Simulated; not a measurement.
One change: `[SiH3][CH2][AlH][Cl]` becomes `[SiH3][CH2][GaH][Cl]`.

PBE0-D4/def2-TZVP geometries, multiplicity 1. Each molecule was computed in one conformer, which needn't be the lowest.

Scalar relativity is left out up to krypton.

```csv
property,`[SiH3][CH2][AlH][Cl]`
HOMO energy (PBE0/def2-TZVPP) / eV,-8.22
HOMO–LUMO gap (ωB97M-V/def2-TZVPP) / eV,10.69
HOMO–LUMO gap (PBE0/def2-TZVPP) / eV,6.90
size of the dipole moment (ωB97M-V/def2-TZVPP) / D,1.80
zero-point energy (PBE0-D4/def2-TZVP) / kJ/mol,156.5
HOMO–LUMO gap (B3LYP/def2-TZVPP) / eV,6.49
```

Q: Give the same properties after the change, and the shifts. (An estimate is asked.)

A: The calculation gave: 
```
                                          property  `[SiH3][CH2][GaH][Cl]`  shift
                HOMO energy (PBE0/def2-TZVPP) / eV                   -8.15   0.07
           HOMO–LUMO gap (ωB97M-V/def2-TZVPP) / eV                   10.49  -0.20
              HOMO–LUMO gap (PBE0/def2-TZVPP) / eV                    6.63  -0.27
size of the dipole moment (ωB97M-V/def2-TZVPP) / D                    2.39   0.59
    zero-point energy (PBE0-D4/def2-TZVP) / kJ/mol                   156.2   -0.3
             HOMO–LUMO gap (B3LYP/def2-TZVPP) / eV                    6.14  -0.35
```

With PBE0 the HOMO rises by 0.07 eV and the LUMO falls by 0.20 eV, so the gap narrows by about 0.27 eV. PBE moves the HOMO by 0.07 eV and ωB97M-V by 0.06 eV. Dipoles are sizes alone; their direction can turn.

B3LYP here is the variant with VWN-RPA as its local correlation; programs differ in this.

Positive LUMOs are unbound, so they and the gaps depend on the basis.

Wall-clock times of runs on species here (10 atoms): PBE0-D4/def2-TZVPP single point (2 runs), 4.2 to 8.5 s each; B97M-V/def2-TZVPP single point (2 runs), 8 to 16 s each; wB97M-V/def2-TZVPP single point (2 runs), 14 to 27 s each; PBE0-D4/def2-TZVP relaxation (2 runs), 70 s to 1.9 min each; PBE0-D4/def2-TZVP vibrational analysis (2 runs), 2.8 to 5.2 min each. They ran on 2 threads of Intel Xeon Platinum 8259CL or Intel Xeon Platinum 8581C. The hosts were shared with other jobs. The program was a development build.
